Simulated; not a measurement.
H2BO, SMILES `[BH-]O` (charge -1, multiplicity 3).

Cartesian coordinates (Å):
```xyz
4

B      0.5760     0.4618     0.0823
O     -0.7419     0.4245     0.0817
H      1.3517    -0.4401    -0.0874
H     -1.1858    -0.4461    -0.0766
```
Charge -1, spin multiplicity 3.

Give the CASSCF energy and the corrected energy for frozen-core SC-NEVPT2@CASSCF(2e,2o)/aug-cc-pVTZ // B3LYP-D3(BJ)/def2-TZVPD.


```
Property                    Value
-------------------  ------------
CASSCF energy        -100.7012 Ha
corrected energy     -101.0341 Ha
```
